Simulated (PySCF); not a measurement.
# At(83+) (astatine, charge +83): Hartree-Fock from Schrödinger to Dirac-Coulomb-Breit

Occupied: 1s1/2. Hartree-Fock calculated with PySCF 2.14 in an uncontracted even-tempered set (15 s from 26 bohr⁻², ratio 2.7; 13 p from 31 bohr⁻², ratio 2.7), Gaussian nucleus throughout. NR is non-relativistic, sf-X2C the spin-free one-electron X2C Hamiltonian, X2C adds the bare one-electron spin-orbit term, X2C-SNSO screens it by Boettger's factors, DC is four-component Dirac-Coulomb, and the Gaunt and Breit terms are added at first order (total energies over the DC spinors, levels after relaxing the spinors in that mean field). QED terms are absent. Levels marked empty are virtual spinors of this ion.

```json
{"Hamiltonian": "NR", "E (hartree)": "-7171.1946"}
{"Hamiltonian": "sf-X2C", "E (hartree)": "-8023.4049"}
{"Hamiltonian": "X2C", "E (hartree)": "-8023.4049"}
{"Hamiltonian": "X2C-SNSO", "E (hartree)": "-8023.4049"}
{"Hamiltonian": "DC", "E (hartree)": "-8028.3019"}
{"Hamiltonian": "DC+Gaunt", "E (hartree)": "-8019.0367"}
{"Hamiltonian": "DC+Breit", "E (hartree)": "-8019.0367"}
```

```json
{"level (eV)": "1s1/2", "NR": "-96849.4", "sf-X2C": "-108243.4", "X2C": "-108243.4", "X2C-SNSO": "-108243.4", "DC": "-108375.8", "DC+Gaunt": "-108125.3", "DC+Breit": "-108125.3"}
{"level (eV)": "2s1/2 (empty)", "NR": "-23658.7", "sf-X2C": "-27181.3", "X2C": "-27181.3", "X2C-SNSO": "-27181.3", "DC": "-27197.7", "DC+Gaunt": "-27168.4", "DC+Breit": "-27172.0"}
{"level (eV)": "2p1/2 (empty)", "NR": "-23500.0", "sf-X2C": "-24828.3", "X2C": "-26983.5", "X2C-SNSO": "-26951.5", "DC": "-26946.8", "DC+Gaunt": "-26885.7", "DC+Breit": "-26893.7"}
{"level (eV)": "2p3/2 (empty)", "NR": "-23500.0", "sf-X2C": "-24828.3", "X2C": "-24038.9", "X2C-SNSO": "-24047.4", "DC": "-24056.8", "DC+Gaunt": "-24029.2", "DC+Breit": "-24037.2"}
{"level (eV)": "3s1/2 (empty)", "NR": "-10445.7", "sf-X2C": "-11678.0", "X2C": "-11678.0", "X2C-SNSO": "-11678.0", "DC": "-11682.7", "DC+Gaunt": "-11674.5", "DC+Breit": "-11675.6"}
```

Q: How large are the two-electron picture-change error of X2C and the Breit correction in the total energy?

A: X2C-1e lies 4.8970 hartree above Dirac-Coulomb; Gaunt adds 9.2652 and the full Breit term 9.2652 hartree.

```csv
interval (eV),X2C,X2C-SNSO,DC,DC+Gaunt,DC+Breit
2p3/2 − 2p1/2,2945,2904,2890,2857,2857
```

Weight of the small component: 1s1/2 0.107, 2s1/2 0.0267, 2p1/2 0.0266, 2p3/2 0.0237, 3s1/2 0.0116.

Koopmans' value for the highest occupied level at DC+Breit: 108125.3 eV, against an ionisation energy of 107930 ± 0.4 eV (theoretical estimate listed by NIST; NIST Atomic Spectra Database, ionization energies); the former lacks relaxation, correlation, QED and recoil.

The whole ladder took 71 s of wall time on 1 thread of Intel(R) Xeon(R) Platinum 8488C (shared host), launched as `OMP_NUM_THREADS=1 python relrun2.py TASK.json OUT` (a driver that calls PySCF for each Hamiltonian).

Dirac-Coulomb iterations, started from the X2C spinors:

```
with_ssss True, with_gaunt False, with_breit False
light speed = 137.03599967994
init E= -7889.67033615474
cycle= 1 E= -8028.30153160433  delta_E= -139  |g|= 3.93  |ddm|= 0.0926
cycle= 2 E= -8028.30189638028  delta_E= -0.000365  |g|= 0.00661  |ddm|= 0.000279
cycle= 3 E= -8028.30189638279  delta_E= -2.51e-09  |g|= 1.1e-05  |ddm|= 1.33e-06
```
